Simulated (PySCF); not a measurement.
A structure optimised at B3LYP-D3(BJ)/def2-TZVP, used in a PySCF frequency run:

```xyz
7

C      0.0000     0.0000     0.0000
Li     0.0000     1.9838     0.0000
Li     0.0000    -1.9838     0.0000
Li    -1.9838     0.0000     0.0000
Li     1.9838     0.0000     0.0000
Li     0.0000     0.0000     1.9838
Li     0.0000     0.0000    -1.9838
```

Write its SMILES, formula and point group.

[Li][C]([Li])([Li])([Li])(->[Li])->[Li], CLi₆, Oh

What are its rotational constants (standard atomic weights)?

4.6258, 4.6258, 4.6258 GHz
